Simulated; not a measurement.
`C[CH2][Al]([Cl])[Cl]` + `C=C` → `C=C[CH2][Al]([Cl])[Cl]` + CH₄ at 500 K and 1 bar (formal exchange of groups at a C–C bond).

Calculated with an electronic-structure code (gas phase, PBE0-D4/def2-TZVP geometries, no zero-point term in ΔE). CCSD(T)/CBS is the MP2 limit (def2-TZVPP, def2-QZVPP) plus CCSD(T) − MP2 in def2-TZVPP, frozen cores. This one scheme is used for every species. Each species was taken in one conformer, which may not be the lowest.

| species | CCSD(T)/CBS energy (Eh) | H − E (kJ/mol) | S (J/(mol·K)) |
| --- | --- | --- | --- |
| `C[CH2][Al]([Cl])[Cl]` | -1240.84163 | 225.8 | 440.3 |
| `C=C` | -78.48111 | 155.1 | 245.3 |
| `C=C[CH2][Al]([Cl])[Cl]` | -1278.87133 | 244.4 | 453.3 |
| CH₄ | -40.46206 | 135.6 | 206.8 |

H − E and S are ideal-gas, rigid-rotor, harmonic terms from PBE0-D4/def2-TZVP, for one conformer and one mirror image of each species. 1 Eh = 2625.50 kJ/mol, R = 8.31446 J/(mol·K).

Q: By hand: ΔE, ΔH, ΔS and ΔG.

A: ΔE = (-1278.87133) + (-40.46206) − (-1240.84163) − (-78.48111) = -0.01065 Eh = -28.0 kJ/mol. Δ(H − E) = 244.4 + 135.6 − 225.8 − 155.1 = -0.9, so ΔH = -28.9 kJ/mol. ΔS = 453.3 + 206.8 − 440.3 − 245.3 = -25.5 J/(mol·K). ΔG = -28.9 − 500 × (-25.5)/1000 = -16.1 kJ/mol.

Q: By hand: the equilibrium constant, and the temperature at which ΔG would vanish if ΔH and ΔS stayed fixed.

A: log₁₀ K = −ΔG/(RT ln 10) = 1.7. ΔG = 0 at ΔH/ΔS = 1133 K.

TΔS isn't small against ΔH here. A doubt of 5 kJ/mol in ΔE shifts log₁₀ K by 0.5 here. Other conformers and mirror images would add mixing entropy, several J/(mol·K) or more a flexible species. Modes under 60 cm⁻¹, often nearly free rotors, make the harmonic entropy too high. These are equilibria of isolated gas molecules and say nothing of rates. Largest T1 diagnostic: 0.011 (customary marks: 0.02 for closed shells, 0.045 for open ones).

Wall times of runs on species here (5 to 11 atoms): PBE0-D4/def2-TZVPP single point (4 runs), 0.25 to 8.5 s each on 2 to 4 threads; PBE0-D4/def2-TZVP relaxation (4 runs), 0.85 to 80 s each on 2 to 4 threads; MP2/def2-QZVPP single point (2 runs), 26 to 52 s each on 4 threads; PBE0-D4/def2-TZVP vibrational analysis (4 runs), 1.7 s to 5 min each on 2 to 4 threads. They ran on various AMD EPYC, Arm Neoverse and Intel Xeon processors (where recorded). Some hosts were shared with other jobs. The program was a development build.
